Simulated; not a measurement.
Reaction (redistribution): `C/N=C\[Se]C` + `OC(O)N[SiH3]` → `C[Se]C(O)O` + `C/N=C/N[SiH3]`

Computed with an electronic-structure code on PBE0-D4/def2-TZVP structures; ΔE is electronic, products minus reactants. CCSD(T)/CBS is the MP2 limit (def2-TZVPP, def2-QZVPP) plus CCSD(T) − MP2 in def2-TZVPP, frozen cores. Double bonds are as drawn, so ΔE can hold a change between cis and trans. DFT in def2-TZVPP. B3LYP here is the variant with VWN-RPA as its local correlation; programs differ in this. For Se outer-core shells are correlated without core-valence functions, which leaves a few kJ/mol of doubt a bond. Scalar relativity is left out up to krypton. One conformer a species, not always the lowest.

```json
{"level": "PBE-D4", "ΔE (kJ/mol)": "-17.2", "difference from CCSD(T)/CBS": "-4.3"}
{"level": "r2SCAN-D4", "ΔE (kJ/mol)": "-14.0", "difference from CCSD(T)/CBS": "-1.1"}
{"level": "PBE0-D4", "ΔE (kJ/mol)": "-17.9", "difference from CCSD(T)/CBS": "-5.0"}
{"level": "B3LYP-D4", "ΔE (kJ/mol)": "-17.9", "difference from CCSD(T)/CBS": "-5.0"}
{"level": "ωB97X-V", "ΔE (kJ/mol)": "-18.9", "difference from CCSD(T)/CBS": "-6.0"}
{"level": "ωB97M-V", "ΔE (kJ/mol)": "-18.7", "difference from CCSD(T)/CBS": "-5.8"}
{"level": "B2PLYP", "ΔE (kJ/mol)": "-15.6", "difference from CCSD(T)/CBS": "-2.7"}
{"level": "PBE", "ΔE (kJ/mol)": "-16.9", "difference from CCSD(T)/CBS": "-4.0"}
{"level": "r2SCAN", "ΔE (kJ/mol)": "-13.8", "difference from CCSD(T)/CBS": "-0.9"}
{"level": "PBE0", "ΔE (kJ/mol)": "-17.7", "difference from CCSD(T)/CBS": "-4.8"}
{"level": "B3LYP", "ΔE (kJ/mol)": "-17.6", "difference from CCSD(T)/CBS": "-4.7"}
{"level": "HF/def2-TZVPP", "ΔE (kJ/mol)": "-18.0", "difference from CCSD(T)/CBS": "-5.1"}
{"level": "MP2/def2-TZVPP", "ΔE (kJ/mol)": "-12.7", "difference from CCSD(T)/CBS": "0.2"}
{"level": "SCS-MP2/def2-TZVPP", "ΔE (kJ/mol)": "-12.9", "difference from CCSD(T)/CBS": "0.0"}
{"level": "CCSD/def2-TZVPP", "ΔE (kJ/mol)": "-12.4", "difference from CCSD(T)/CBS": "0.5"}
{"level": "CCSD(T)/def2-TZVPP", "ΔE (kJ/mol)": "-11.5", "difference from CCSD(T)/CBS": "1.4"}
{"level": "HF/def2-QZVPP", "ΔE (kJ/mol)": "-18.2", "difference from CCSD(T)/CBS": "-5.3"}
{"level": "MP2/def2-QZVPP", "ΔE (kJ/mol)": "-13.6", "difference from CCSD(T)/CBS": "-0.7"}
{"level": "SCS-MP2/def2-QZVPP", "ΔE (kJ/mol)": "-13.6", "difference from CCSD(T)/CBS": "-0.7"}
{"level": "HF/CBS(def2)", "ΔE (kJ/mol)": "-18.2", "difference from CCSD(T)/CBS": "-5.3"}
{"level": "MP2/CBS(def2)", "ΔE (kJ/mol)": "-14.1", "difference from CCSD(T)/CBS": "-1.2"}
{"level": "CCSD/CBS(def2)", "ΔE (kJ/mol)": "-13.8", "difference from CCSD(T)/CBS": "-0.9"}
{"level": "CCSD(T)/CBS", "ΔE (kJ/mol)": "-12.9", "difference from CCSD(T)/CBS": "0"}
```

Largest T1 diagnostic among the species: 0.013.

In def2-TZVPP, CCSD(T) changes the Hartree–Fock value by +6.5 kJ/mol (the triples alone add +0.9 kJ/mol) and MP2 changes it by +5.3 kJ/mol.

CCSD(T)/CBS has its own doubt, a few kJ/mol and more with outer-core shells, so smaller differences from it don't rank the levels.

Wall times of runs on species here (11 to 13 atoms): PBE-D4/def2-TZVPP single point (4 runs), 1.2 to 2.9 s each; PBE0-D4/def2-TZVPP single point (4 runs), 1.4 to 3.8 s each; r2SCAN-D4/def2-TZVPP single point (4 runs), 1.9 to 6 s each; wB97M-V/def2-TZVPP single point (4 runs), 4.8 to 14 s each; PBE0-D4/def2-TZVP relaxation (4 runs), 37 to 76 s each; CCSD(T)/def2-TZVPP single point (4 runs), 1.7 to 6 min each. They ran on 4 threads of AMD EPYC 9R45 or Arm Neoverse V1. The hosts were shared, so the times are rough. The program was a development build.
